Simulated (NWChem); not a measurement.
|  | SMILES | formula | geometry optimised at |
|---|---|---|---|
| A | [OH][ZrH3] | ZrH4O | PBE0/def2-SVP |
| B | [CH3][Zr]([NH2])([CH3])[NH2] | C2H10N2Zr | PBE-D3(BJ)/def2-SVP |
| C | [O]=[Mo]([F])([F])([F])[Cl] | MoOClF3 | PBE0/def2-SVP |
| D | N[Si]F | SiNH2F, singlet | PBE0/def2-SVP |

Rank by dipole moment, lowest first, as NWChem gives it at r2SCAN/def2-SVP; def2 core potentials past Kr. Flexible species stand in one conformer each, which need not be the lowest.

C (0.41 D), B (1.61 D), A (2.10 D), D (2.62 D)
